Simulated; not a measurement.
Values are calculated unless marked as measured or tabulated.
Ds, 110 electrons, occupied as [Rn] 5f14 6d8 7s2 (a chosen configuration; the ground configuration is not known).

Code: a radial shooting solver on a logarithmic mesh with Libxc functionals. Model: Dirac Kohn-Sham, LDA (Slater exchange, Perdew-Wang correlation), spin-unpolarised, spherical densities, finite nucleus; open shells are shared between the two j in proportion to 2j + 1; Fermi nuclear charge, rms radius 6.05 fm (estimated from 0.836 A^(1/3) + 0.57 fm).

Energy parts (eV):
| part | energy |
|---|---|
| total | -1225610.62 |
| kinetic | 1713380.49 |
| electron-nucleus | -3361510.44 |
| Hartree | 440362.16 |
| exchange-correlation | -17842.83 |

Orbitals (lengths in bohr, moments of r in powers of bohr; r(max) is where P^2 peaks):
1s1/2: occ. 2; eigenvalue (eV) -182063.9; r(max) 0.005550; small-component weight 1.96e-01
2s1/2: occ. 2; eigenvalue (eV) -36656.25; r(max) 0.03591; small-component weight 4.82e-02
2p1/2: occ. 2; eigenvalue (eV) -35709.10; r(max) 0.02369; small-component weight 4.89e-02
2p3/2: occ. 4; eigenvalue (eV) -25935.46; r(max) 0.03534; small-component weight 3.74e-02
3s1/2: occ. 2; eigenvalue (eV) -9762.940; r(max) 0.1031; small-component weight 1.69e-02
3p1/2: occ. 2; eigenvalue (eV) -9296.008; r(max) 0.09386; small-component weight 1.70e-02
3p3/2: occ. 4; eigenvalue (eV) -6943.736; r(max) 0.1165; small-component weight 1.36e-02
3d3/2: occ. 4; eigenvalue (eV) -6202.808; r(max) 0.08816; small-component weight 1.35e-02
3d5/2: occ. 6; eigenvalue (eV) -5791.057; r(max) 0.09375; small-component weight 1.28e-02
4s1/2: occ. 2; eigenvalue (eV) -2751.825; r(max) 0.2283; small-component weight 6.56e-03
4p1/2: occ. 2; eigenvalue (eV) -2523.891; r(max) 0.2225; small-component weight 6.49e-03
4p3/2: occ. 4; eigenvalue (eV) -1858.759; r(max) 0.2642; small-component weight 5.16e-03
4d3/2: occ. 4; eigenvalue (eV) -1500.885; r(max) 0.2502; small-component weight 4.94e-03
4d5/2: occ. 6; eigenvalue (eV) -1391.294; r(max) 0.2610; small-component weight 4.66e-03
4f5/2: occ. 6; eigenvalue (eV) -920.6095; r(max) 0.2137; small-component weight 4.31e-03
4f7/2: occ. 8; eigenvalue (eV) -888.6136; r(max) 0.2183; small-component weight 4.20e-03
5s1/2: occ. 2; eigenvalue (eV) -695.8762; r(max) 0.4559; small-component weight 2.46e-03
5p1/2: occ. 2; eigenvalue (eV) -594.8571; r(max) 0.4604; small-component weight 2.36e-03
5p3/2: occ. 4; eigenvalue (eV) -406.5979; r(max) 0.5397; small-component weight 1.82e-03
5d3/2: occ. 4; eigenvalue (eV) -258.8289; r(max) 0.5597; small-component weight 1.58e-03
5d5/2: occ. 6; eigenvalue (eV) -231.9096; r(max) 0.5826; small-component weight 1.47e-03
6s1/2: occ. 2; eigenvalue (eV) -118.9933; r(max) 0.9140; small-component weight 6.98e-04
6p1/2: occ. 2; eigenvalue (eV) -83.7915; r(max) 0.9633; small-component weight 6.05e-04
5f5/2: occ. 6; eigenvalue (eV) -59.5972; r(max) 0.6351; small-component weight 1.03e-03
5f7/2: occ. 8; eigenvalue (eV) -54.2246; r(max) 0.6482; small-component weight 9.83e-04
6p3/2: occ. 4; eigenvalue (eV) -46.9243; r(max) 1.163; small-component weight 4.02e-04
7s1/2: occ. 2; eigenvalue (eV) -8.7658; r(max) 2.206; small-component weight 9.28e-05
6d3/2: occ. 3.2; eigenvalue (eV) -8.5124; r(max) 1.433; small-component weight 2.07e-04
6d5/2: occ. 4.8; eigenvalue (eV) -5.9726; r(max) 1.530; small-component weight 1.72e-04

The highest occupied level is 6d5/2 at -5.973 eV. The electron density at the nucleus is 2.903e+07 e/bohr^3. The density falls to 0.001 e/bohr^3 at r = 4.47 bohr. Summed over all electrons, <r^2> = 80.98 bohr^2, which gives a Langevin (diamagnetic) susceptibility term of -64.1 x 10^-6 cm^3/mol.

The run behind this took 0.22 s of wall time on one thread (processor not recorded).
